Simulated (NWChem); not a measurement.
|  | SMILES | formula | geometry optimised at |
|---|---|---|---|
| A | [CH3][In]([CH3])[NH2] | C2H8InN | PBE-D3(BJ)/def2-SVP |
| B | O[Te][SeH] | H2TeSeO | PBE-D3(BJ)/def2-SVP |
| C | [Zn]([SH])[F] | ZnHSF | B3LYP/6-31G* (spherical d) |
| D | [CH3][Al]([NH2])[F] | CH5AlFN | PBE0/def2-SVP |

### Question
Rank by dipole moment, lowest first, as NWChem gives it at PBE/def2-TZVP; def2 core potentials past Kr. Flexible species stand in one conformer each, which need not be the lowest.

### Answer
A (0.32 D), B (1.01 D), C (1.61 D), D (2.22 D)
